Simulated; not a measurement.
Computed with an electronic-structure code on PBE0-D4/def2-TZVP structures; ΔE is electronic, products minus reactants. CCSD(T)/CBS adds triple-zeta CCSD(T) − MP2 to the extrapolated MP2 energy (def2 sets, frozen cores). This one scheme is used for every species. DFT in def2-TZVPP. B3LYP here is the variant with VWN-RPA as its local correlation; programs differ in this. One conformer a species, not always the lowest.

`BCC(B)O` + H₂ → `BCCO` + BH₃  (hydrogenolysis of a C–B bond)

`BCC(B)O`:

Z-matrix (Å, degrees):
```
C
C 1 1.555
B 1 1.551 2 116.5
H 1 1.108 2 109.9 3 116.6
H 1 1.097 2 112.3 3 -128.0
O 2 1.412 1 111.5 3 -50.4
B 2 1.549 1 100.5 3 -170.2
H 2 1.100 1 107.4 3 71.4
H 3 1.201 1 122.6 2 9.8
H 3 1.196 1 119.6 2 -171.4
H 6 0.962 2 108.1 1 60.0
H 7 1.197 2 119.0 1 -75.6
H 7 1.195 2 120.2 1 97.7
```

H₂:

```xyz
2

H    -0.231   -0.174   -0.236
H     0.231    0.174    0.236
```

`BCCO`:

Z-matrix (Å, degrees):
```
C
C 1 1.515
B 1 1.550 2 117.8
H 1 1.099 2 111.5 3 -130.0
H 1 1.107 2 108.9 3 116.3
O 2 1.413 1 113.7 3 -169.3
H 2 1.092 1 109.9 3 -51.2
H 2 1.099 1 109.9 3 66.1
H 3 1.199 1 121.5 2 13.5
H 3 1.197 1 120.0 2 -169.4
H 6 0.961 2 108.3 1 -59.4
```

BH₃:

Cartesian coordinates in Å:
```
B 0.000 0.000 0.000
H 0.693 -0.918 0.321
H 0.472 0.928 -0.584
H -1.164 -0.011 0.263
```

Q: Is it downhill or uphill in electronic energy at CCSD(T)/CBS, and by how much? (An estimate is asked.)

A: The calculation gave: Downhill: ΔE = -18.3 kJ/mol.

Q: What do these levels give: PBE-D4, B3LYP-D4, B2PLYP, SCS-MP2/def2-TZVPP, CCSD/def2-TZVPP, HF/CBS(def2)? (An estimate is asked.)

A: the program gave: PBE-D4 -6.6, B3LYP-D4 -19.2, B2PLYP -24.9, SCS-MP2/def2-TZVPP -25.5, CCSD/def2-TZVPP -26.9, HF/CBS(def2) -54.5 kJ/mol.

Largest T1 diagnostic among the species: 0.011.

In def2-TZVPP, CCSD(T) changes the Hartree–Fock value by +33.7 kJ/mol (the triples alone add +6.3 kJ/mol) and MP2 changes it by +37.6 kJ/mol. From PBE to PBE0 (25 % exact exchange), in def2-TZVPP and without D4, ΔE moves by −7.6 kJ/mol. The D4 term adds +9.3 kJ/mol with B3LYP and +5.0 kJ/mol with PBE0; it sums over pairs of atoms, weighted by their polarisabilities, and B3LYP, whose exchange is more repulsive, gets the larger term.

Wall times of runs on species here (2 to 13 atoms): PBE0-D4/def2-TZVPP single point (4 runs), 0.05 to 2.1 s each on 2 to 4 threads; PBE-D4/def2-TZVPP single point (4 runs), 0.1 to 2.1 s each on 2 to 4 threads; B3LYP-D4/def2-TZVPP single point (4 runs), 0.1 to 3.6 s each on 2 to 4 threads; PBE0-D4/def2-TZVP vibrational analysis (3 runs), 0.15 to 74 s each on 2 threads; PBE0-D4/def2-TZVP relaxation (4 runs), 0.15 to 81 s each on 2 to 4 threads; CCSD(T)/def2-TZVPP single point (4 runs), 0.1 s to 2 min each on 2 to 4 threads. They ran on Arm Neoverse V2 or Intel Xeon 6975P-C (where recorded). Some hosts were shared with other jobs. The program was a development build.
